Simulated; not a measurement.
All-electron atom: neutral niobium in [Kr] 4d4 5s1. All-electron calculation, scalar-relativistic Kohn-Sham, r2SCAN, spin-polarised, spherical densities, finite nucleus; open shells are filled with parallel spins first (spin-orbit coupling, left out, can overturn this in heavy ions); meta-GGA in the generalised Kohn-Sham scheme; Fermi nuclear charge, rms radius 4.324 fm. Program: a radial shooting solver on a logarithmic mesh with Libxc functionals.

Unscreened Slater integrals over Kohn-Sham orbitals (cm^-1). They are taken over the spin-up orbitals. Empty in this configuration: 5p.

\begin{tabular}{lr}
integral & value \\ \hline
F0(4d,4d) & 93311 \\
F2(4d,4d) & 44566 \\
F4(4d,4d) & 28389 \\
F0(4d,5s) & 65436 \\
G2(4d,5s) & 17049 \\
F0(4d,4p) & 113200 \\
F2(4d,4p) & 51192 \\
G1(4d,4p) & 61587 \\
G3(4d,4p) & 37011 \\
F0(4d,4s) & 116810 \\
G2(4d,4s) & 42076 \\
F0(4d,5p) & 50978 \\
F2(4d,5p) & 15680 \\
G1(4d,5p) & 10092 \\
G3(4d,5p) & 7205.1 \\
F0(5s,5s) & 55568 \\
F0(5s,4p) & 70549 \\
G1(5s,4p) & 4624.5 \\
F0(5s,4s) & 71299 \\
G0(5s,4s) & 2875.7 \\
F0(5s,5p) & 46274 \\
G1(5s,5p) & 27931 \\
F0(4p,4p) & 150390 \\
F2(4p,4p) & 78924 \\
F0(4p,4s) & 158770 \\
G1(4p,4s) & 107310 \\
F0(4p,5p) & 53404 \\
F2(4p,5p) & 9412.5 \\
G0(4p,5p) & 1858.3 \\
G2(4p,5p) & 2321.3 \\
F0(4s,4s) & 168880 \\
F0(4s,5p) & 53796 \\
G1(4s,5p) & 2660.6 \\
F0(5p,5p) & 40630 \\
F2(5p,5p) & 21095 \\
\end{tabular}

Derived for the open shells (J is the average intra-shell exchange parameter used in DFT+U). 4d: Racah B = F2/49 - 5 F4/441 = 587.6 cm^-1, C = 35 F4/441 = 2253 cm^-1, C/B = 3.83, F4/F2 = 0.637, J = (F2 + F4)/14 = 5211 cm^-1.

Time and hardware: the calculation behind this took 0.28 s of wall time on one thread of Arm Neoverse N1. The host was shared, so the time is rough.
